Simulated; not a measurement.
Basis sets compared for AlCl2(NCO) (AlCNCl₂O). Total charge 0; singlet. Geometry PBE-D4/def2-SVP. The program on 4 threads of Intel Xeon on a shared host; times are rough, and most runs start from earlier orbitals.

Cartesian coordinates in Å:
```
Al 0.814 -0.351 -0.711
Cl 2.466 0.875 -1.087
Cl 0.655 -2.218 -1.638
N -0.450 0.193 0.393
C -1.320 0.568 1.153
O -2.165 0.933 1.891
```

Binding counts from free atoms (Al doublet, Cl doublet, N quartet, C triplet, O triplet) in the same basis, without a counterpoise term.

```tsv
level	functions	energy (Eh)	HOMO (eV)	LUMO (eV)	binding per atom (eV)	wall time
PBE-D4/def2-SVP	96	-1329.9400	-7.45	-2.03	4.86	1.5 s
PBE0-D4/def2-SVP	96	-1330.0326	-8.93	-1.29	4.66	2 s
```

Question: Estimate the rows for PBE-D4/def2-TZVP, PBE0-D4/def2-TZVP.

Answer: 
```csv
level,functions,energy (Eh),HOMO (eV),LUMO (eV),binding per atom (eV),wall time
PBE-D4/def2-TZVP,204,-1330.5399,-7.62,-2.19,4.80,2.8 s
PBE0-D4/def2-TZVP,204,-1330.6275,-9.04,-1.41,4.61,5.5 s
```
